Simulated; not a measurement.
Zn24+, 6 electrons, occupied as [He] 2p2 3s2 (not the ground configuration). Method: Dirac Kohn-Sham, LDA (Slater exchange, Perdew-Wang correlation), spin-unpolarised, spherical densities, finite nucleus; open shells fill j = l - 1/2 first; Fermi nuclear charge, rms radius 3.9283 fm; computed with a radial shooting solver on a logarithmic mesh with Libxc functionals.

Spin-orbit splittings of the eigenvalues, e(l+1/2) - e(l-1/2), with zeta = 2 splitting/(2l+1) and mean radii in bohr:

2p: occ. 2; splitting (eV) 29.76; zeta (eV) 19.84; <r> j=l-1/2 0.1772; <r> j=l+1/2 0.1800
3p: occ. 0; splitting (eV) 8.097; zeta (eV) 5.398; <r> j=l-1/2 0.4630; <r> j=l+1/2 0.4671
3d: occ. 0; splitting (eV) 2.259; zeta (eV) 0.9036; <r> j=l-1/2 0.3993; <r> j=l+1/2 0.4007
4f: occ. 0; splitting (eV) 0.4081; zeta (eV) 0.1166; <r> j=l-1/2 0.7063; <r> j=l+1/2 0.7071

Timing: the run behind this needed 0.06 s of wall time on one thread (processor not recorded).
